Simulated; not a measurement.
Born–Oppenheimer molecular dynamics of CH5AlBF2NSi (12 atoms, charge 0, multiplicity 1). It goes on from the last frame of an earlier run, with new velocities.

Computed with UKS PBE-D4/STO-3G.

```
ensemble             : NVT, Langevin thermostat
time step            : 0.5 fs
steps asked          : 151
set temperature      : 2000 K
friction             : 0.02 /fs
temperature schedule : 37 steps to 2000 K, then 113 steps to 500 K
seed                 : 819292
```

First frame:

```xyz
12
Properties=species:S:1:pos:R:3
C -2.367 0.991 -0.464
Si -1.042 0.329 0.675
F -1.236 1.318 2.114
F -1.361 -1.219 1.182
Al 1.204 0.082 0.227
B 3.058 -0.498 0.121
N 2.086 -1.500 0.035
H -3.121 0.196 -0.667
H -2.910 1.788 0.092
H -2.180 1.448 -1.451
H 4.234 -0.563 0.013
H 2.227 -2.554 0.017
```

Question: How far do the bonds stretch over the last three quarters of this one trajectory? (Pairs bonded in most of those frames.)

Answer: 
```
   bond  mean (Å)  spread (Å)  shortest  longest
 C1–Si2     1.988       0.146      1.82     2.23
  C1–H8     1.126       0.075      0.99     1.26
  C1–H9     1.119       0.045      1.03     1.23
 C1–H10     1.121       0.036      1.06     1.18
 Si2–F3     1.686       0.061      1.60     1.79
 Si2–F4     1.667       0.053      1.57     1.75
Si2–Al5     2.303       0.059      2.23     2.46
 Al5–B6     1.933       0.042      1.87     2.00
 Al5–N7     1.813       0.058      1.71     1.92
  B6–N7     1.408       0.066      1.30     1.51
 B6–H11     1.177       0.024      1.13     1.22
 N7–H12     1.072       0.027      1.03     1.13
```

Mean temperature of the second half: 1264 K. The schedule's set-point averaged 985 K over the second half and the system 1264 K, so it lags behind the ramp. A run of 0.075 ps of so small a system gives no equilibrium averages. Limits of this set-up: minimal basis.

Run time: 15 min on 1 thread of Intel(R) Xeon(R) Platinum 8259CL CPU @ 2.50GHz (Skylake/Cascade Lake), with other jobs on the host, peak memory 0.15 GiB.
